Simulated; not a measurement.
Values are calculated unless marked as measured or tabulated.
Neutral nobelium, configuration [Rn] 5f14 7s2.

Level of theory: scalar-relativistic Kohn-Sham, LDA (Slater exchange, VWN5 correlation), spin-unpolarised, spherical densities, finite nucleus; Fermi nuclear charge, rms radius 5.9 fm (estimated from 0.836 A^(1/3) + 0.57 fm); hard spherical wall at 5 bohr (a radial shooting solver on a logarithmic mesh with Libxc functionals).

Energy parts (eV):
total: -993871.23
kinetic: 1227736.27
electron-nucleus: -2571723.87
Hartree: 365207.28
exchange-correlation: -15090.92

Orbitals (lengths in bohr, moments of r in powers of bohr):
[
 {"orbital": "1s", "occ.": "2", "eigenvalue (eV)": "-149827.3", "<r^4>": "1.108e-07", "<1/r>": "149.7"},
 {"orbital": "2s", "occ.": "2", "eigenvalue (eV)": "-29189.45", "<r^4>": "0.00001435", "<1/r>": "35.36"},
 {"orbital": "2p", "occ.": "6", "eigenvalue (eV)": "-23248.17", "<r^4>": "0.00001474", "<1/r>": "27.62"},
 {"orbital": "3s", "occ.": "2", "eigenvalue (eV)": "-7598.426", "<r^4>": "0.0005049", "<1/r>": "12.88"},
 {"orbital": "3p", "occ.": "6", "eigenvalue (eV)": "-5986.791", "<r^4>": "0.0006594", "<1/r>": "10.74"},
 {"orbital": "3d", "occ.": "10", "eigenvalue (eV)": "-4804.533", "<r^4>": "0.0005179", "<1/r>": "9.831"},
 {"orbital": "4s", "occ.": "2", "eigenvalue (eV)": "-2040.539", "<r^4>": "0.009710", "<1/r>": "5.649"},
 {"orbital": "4p", "occ.": "6", "eigenvalue (eV)": "-1516.406", "<r^4>": "0.01435", "<1/r>": "4.811"},
 {"orbital": "4d", "occ.": "10", "eigenvalue (eV)": "-1066.166", "<r^4>": "0.01755", "<1/r>": "4.335"},
 {"orbital": "4f", "occ.": "14", "eigenvalue (eV)": "-616.3542", "<r^4>": "0.01739", "<1/r>": "3.996"},
 {"orbital": "5s", "occ.": "2", "eigenvalue (eV)": "-468.9682", "<r^4>": "0.1540", "<1/r>": "2.633"},
 {"orbital": "5p", "occ.": "6", "eigenvalue (eV)": "-299.1604", "<r^4>": "0.2663", "<1/r>": "2.221"},
 {"orbital": "5d", "occ.": "10", "eigenvalue (eV)": "-143.3391", "<r^4>": "0.5100", "<1/r>": "1.867"},
 {"orbital": "6s", "occ.": "2", "eigenvalue (eV)": "-60.7436", "<r^4>": "3.876", "<1/r>": "1.104"},
 {"orbital": "6p", "occ.": "6", "eigenvalue (eV)": "-22.8217", "<r^4>": "12.22", "<1/r>": "0.8224"},
 {"orbital": "5f", "occ.": "14", "eigenvalue (eV)": "-2.7862", "<r^4>": "4.566", "<1/r>": "1.277"},
 {"orbital": "7s", "occ.": "2", "eigenvalue (eV)": "0.2338", "<r^4>": "97.32", "<1/r>": "0.4255"},
 {"orbital": "6d", "occ.": "0", "eigenvalue (eV)": "3.9241", "<r^4>": "66.06", "<1/r>": "0.4848"},
 {"orbital": "7p", "occ.": "0", "eigenvalue (eV)": "8.6281", "<r^4>": "133.3", "<1/r>": "0.4089"},
 {"orbital": "6f", "occ.": "0", "eigenvalue (eV)": "19.0857", "<r^4>": "140.7", "<1/r>": "0.3873"}
]

The highest occupied level is 7s at 0.234 eV. Summed over all electrons, <r^2> = 70.13 bohr^2, which gives a Langevin (diamagnetic) susceptibility term of -55.5 x 10^-6 cm^3/mol. The electron density at the nucleus is 1.629e+07 e/bohr^3 (large components only). The density falls to 0.001 e/bohr^3 at r = 4.29 bohr.

The run behind this took 0.22 s (wall time) on one thread (processor not recorded).
